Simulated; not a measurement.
CH₄BNO₂ (`NB1OCO1`), relaxed with RKS PBE-D4/def2-SVP in the Gaussian-basis code of the program from a rough embedded geometry. The force threshold is 0.03 eV/Å; the program also tests the step.

The species carries charge 0 and has multiplicity 1.

Start:

```xyz
9

N    -1.283    0.546   -1.342
B    -0.677    0.140   -0.060
O     0.353    0.823    0.763
C     0.830   -0.361    1.140
O    -0.047   -1.107    0.415
H    -1.094   -0.277   -2.067
H    -0.782    1.355   -1.732
H     1.863   -0.491    0.670
H     0.839   -0.630    2.213
```

| step | energy (eV) | largest force (eV/Å) | largest move (Å) |
| --- | --- | --- | --- |
| 1 | -7349.9466 | 4.490 | 0.000 |
| 2 | -7350.8708 | 1.820 | 0.197 |
| 3 | -7351.1662 | 1.057 | 0.158 |
| 4 | -7351.2994 | 0.334 | 0.168 |
| 5 (rejected) | -7351.2983 | 1.100 | 0.124 |
| 6 | -7351.3093 | 0.603 | 0.062 |
| 7 | -7351.3211 | 0.035 | 0.069 |
| 8 | -7351.3212 | 0.011 | 0.008 |

End:

```xyz
9

N    -1.035    0.473   -1.379
B    -0.224    0.102   -0.298
O     0.515    0.880    0.612
C     0.868   -0.397    1.158
O     0.106   -1.165    0.218
H    -1.513   -0.209   -1.963
H    -1.186    1.445   -1.640
H     1.961   -0.602    1.088
H     0.508   -0.527    2.205
```

Run time 11 s (4 threads of a server CPU on a shared host); peak host memory 0.17 GiB.

Hardware for the timed run behind this: 2 threads of Arm Neoverse V2. The machine was shared, and the program was a development build.
